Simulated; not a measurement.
CH5AsSe, SMILES `C[AsH][SeH]`. Total charge 0; spin multiplicity 1. The structure was optimised at the PBE0-D4/def2-TZVP level. It is one conformer, not always the lowest.

```xyz
8

C    -0.659   -0.811   -0.568
As    0.091    1.000   -0.400
Se    1.393    0.689    1.571
H    -1.472   -0.777   -1.297
H    -1.033   -1.188    0.382
H     0.125   -1.471   -0.939
H    -1.094    1.565    0.374
H     2.649    0.994    0.877
```

Problem. What is the dipole moment at ωB97M-V/def2-TZVPP? (Best estimate.)

Solution. The calculation gave: 1.39 D, with components (-0.68, -0.59, -1.06) D in this frame, pointing from negative to positive charge.

Problem. And with PBE, r2SCAN, B3LYP? (Best estimate.)

Solution. The program gave: PBE 1.32 D, r2SCAN 1.38 D, B3LYP 1.36 D.

Problem. Give the Mulliken charges with ωB97M-V, B3LYP, PBE in def2-TZVPP. (An estimate is asked.)

Solution. Computed: 
```tsv
atom	ωB97M-V	B3LYP	PBE
C1	-0.42	-0.37	-0.36
As2	0.13	0.19	0.16
Se3	-0.23	-0.22	-0.23
H4	0.13	0.12	0.12
H5	0.14	0.12	0.12
H6	0.14	0.12	0.12
H7	0.02	-0.02	-0.01
H8	0.08	0.06	0.07
```

B3LYP here is the variant with VWN-RPA as its local correlation; programs differ in this.

Wall times of runs on this molecule (8 atoms): PBE0-D4/def2-TZVPP single point, 2.1 s; B97M-V/def2-TZVPP single point, 6.5 s; wB97M-V/def2-TZVPP single point, 8 s; PBE0-D4/def2-TZVP relaxation, 25 s; PBE0-D4/def2-TZVP vibrational analysis, 78 s. They ran on 4 threads (processor not recorded). The program was a development build.
